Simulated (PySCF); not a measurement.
This PySCF input asks for the NMR shieldings of SMILES CC1=C(C)[P@](C)(=[Se])C=C1, C7H11PSe; the geometry comes from GFN2-xTB.

```python
import basis_set_exchange as bse
import numpy as np
from pyscf import gto, dft
from pyscf.prop import nmr

atoms = """
C    -2.382584   -0.880841    0.591561
C    -1.000798   -0.686312    0.063101
C    -0.364832    0.490900   -0.093196
C    -0.853158    1.874815    0.155676
P     1.274565    0.190761   -0.825358
C     2.533155    0.602800    0.446281
Se    1.636657    1.075567   -2.688940
C     1.025395   -1.598796   -0.778904
C    -0.211907   -1.848789   -0.333445
H    -2.817004    0.060153    0.915707
H    -2.364317   -1.570670    1.434830
H    -3.018345   -1.315860   -0.179471
H    -0.259266    2.575754   -0.431363
H    -0.757703    2.140298    1.209936
H    -1.897936    1.984405   -0.130461
H     3.505685    0.290292    0.067661
H     2.535505    1.684005    0.579089
H     2.311126    0.102436    1.386175
H     1.736270   -2.321570   -1.139598
H    -0.635656   -2.838670   -0.252318
"""
names = dict.fromkeys(["C", "P", "Se", "H"], "pcSseg-1")
basis = {el: gto.basis.parse(bse.get_basis(n, elements=[el], fmt="nwchem")) for el, n in names.items()}
mol = gto.M(atom=atoms, basis=basis, charge=0, verbose=0)
mf = dft.RKS(mol, xc="PBE0")
mf.grids.level = 2
mf.grids.alignment = dft.numint.BLKSIZE   # the property module wants whole blocks of grid points
mf.conv_tol = 1e-9
mf.kernel()

calc = nmr.RKS(mf)   # GIAO
C = mf.mo_coeff
Co = C[:, mf.mo_occ > 0]
resp = mf.gen_response(singlet=True, hermi=2)
def vind(x):   # induced exchange potential for any number of trial vectors
    d = np.einsum("pi,xij,qj->xpq", C, 2 * x.reshape(-1, C.shape[1], Co.shape[1]), Co, optimize=True)
    return np.einsum("xpq,pi,qj->xij", resp(d - d.transpose(0, 2, 1)), C, Co, optimize=True).ravel()
mo1, _ = nmr.rhf.solve_mo1(calc, with_cphf=vind)
sigma = calc.kernel(mo1)
for i, s in enumerate(sigma):   # ppm
    w = np.linalg.eigvalsh((s + s.T) / 2)
    print("%2d %-2s iso %8.1f  s11 %8.1f  s22 %8.1f  s33 %8.1f" % (i, mol.atom_pure_symbol(i), w.mean(), *w))
```

Task: What does it print?

Result: 
```
 0 C  iso    169.3  s11    155.8  s22    166.6  s33    185.4
 1 C  iso     39.3  s11    -65.0  s22     43.3  s33    139.5
 2 C  iso     42.4  s11    -44.8  s22     31.8  s33    140.1
 3 C  iso    176.3  s11    160.4  s22    182.8  s33    185.8
 4 P  iso    260.3  s11    147.9  s22    273.6  s33    359.3
 5 C  iso    163.0  s11    142.7  s22    149.2  s33    196.9
 6 Se iso   2256.1  s11   2059.4  s22   2126.5  s33   2582.3
 7 C  iso     47.3  s11    -50.1  s22     46.6  s33    145.3
 8 C  iso     37.5  s11    -69.8  s22     46.5  s33    136.0
 9 H  iso     29.4  s11     23.9  s22     30.5  s33     33.8
10 H  iso     29.8  s11     25.5  s22     27.5  s33     36.3
11 H  iso     29.7  s11     25.6  s22     27.1  s33     36.2
12 H  iso     29.1  s11     23.3  s22     31.0  s33     32.9
13 H  iso     30.0  s11     26.1  s22     26.6  s33     37.4
14 H  iso     29.6  s11     24.7  s22     28.0  s33     36.1
15 H  iso     29.8  s11     26.0  s22     27.7  s33     35.9
16 H  iso     29.9  s11     26.3  s22     28.4  s33     35.0
17 H  iso     30.4  s11     25.1  s22     27.7  s33     38.5
18 H  iso     25.3  s11     23.9  s22     24.3  s33     27.8
19 H  iso     24.9  s11     22.9  s22     23.8  s33     28.0
```

These numbers come from an equivalent density-fitted implementation of the same equations, which agrees with the script to about 0.01 ppm for H and up to a few tenths of a ppm for heavy atoms, so last digits may differ.

Relativistic effects, spin–orbit coupling among them, are left out; they matter for Se and for the light atoms bonded to it.

Size and cost of the density-fitted run: 239 basis functions, 55 s wall time on 1 thread of an Arm Neoverse V2, shared host; peak memory 1 GiB.
